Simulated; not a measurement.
Sr2+, 36 electrons, occupied as [Ar] 3d10 4s1 4p6 4f1 (not the ground configuration). Method: scalar-relativistic Kohn-Sham, PBE, spin-unpolarised, spherical densities, finite nucleus; Fermi nuclear charge, rms radius 4.224 fm; computed with a radial shooting solver on a logarithmic mesh with Libxc functionals.

Unscreened Slater integrals over Kohn-Sham orbitals (hartree). Empty in this configuration: 4d.

\begin{tabular}{lr}
integral & value \\ \hline
F0(4f,4f) & 0.16623 \\
F2(4f,4f) & 0.087731 \\
F4(4f,4f) & 0.057387 \\
F6(4f,4f) & 0.042075 \\
F0(4f,4p) & 0.21406 \\
F2(4f,4p) & 0.038275 \\
G2(4f,4p) & 0.014753 \\
G4(4f,4p) & 0.0095886 \\
F0(4f,4s) & 0.21469 \\
G3(4f,4s) & 0.0080808 \\
F0(4f,3d) & 0.21579 \\
F2(4f,3d) & 0.0058572 \\
F4(4f,3d) & 0.00089598 \\
G1(4f,3d) & 0.00071556 \\
G3(4f,3d) & 0.00040240 \\
G5(4f,3d) & 0.00027355 \\
F0(4f,4d) & 0.21010 \\
F2(4f,4d) & 0.059538 \\
F4(4f,4d) & 0.029889 \\
G1(4f,4d) & 0.049225 \\
G3(4f,4d) & 0.028577 \\
G5(4f,4d) & 0.019640 \\
F0(4p,4p) & 0.60514 \\
F2(4p,4p) & 0.32008 \\
F0(4p,4s) & 0.63909 \\
G1(4p,4s) & 0.43246 \\
F0(4p,3d) & 0.78289 \\
F2(4p,3d) & 0.17514 \\
G1(4p,3d) & 0.057527 \\
G3(4p,3d) & 0.054520 \\
F0(4p,4d) & 0.49383 \\
F2(4p,4d) & 0.23711 \\
G1(4p,4d) & 0.28784 \\
G3(4p,4d) & 0.17542 \\
F0(4s,4s) & 0.68054 \\
F0(4s,3d) & 0.86552 \\
G2(4s,3d) & 0.073171 \\
F0(4s,4d) & 0.51082 \\
G2(4s,4d) & 0.19735 \\
F0(3d,3d) & 1.8384 \\
F2(3d,3d) & 0.89322 \\
F4(3d,3d) & 0.56476 \\
F0(3d,4d) & 0.57907 \\
F2(3d,4d) & 0.092906 \\
F4(3d,4d) & 0.038677 \\
G0(3d,4d) & 0.031064 \\
G2(3d,4d) & 0.033476 \\
G4(3d,4d) & 0.024798 \\
F0(4d,4d) & 0.42874 \\
F2(4d,4d) & 0.21802 \\
F4(4d,4d) & 0.14271 \\
\end{tabular}

Derived for the open shells (J is the average intra-shell exchange parameter used in DFT+U). 4f: F4/F2 = 0.654, F6/F2 = 0.480, J = (286 F2 + 195 F4 + 250 F6)/6435 = 0.007273 hartree.

Time and hardware: the run behind this took 0.17 s (wall time) on one thread (processor not recorded).
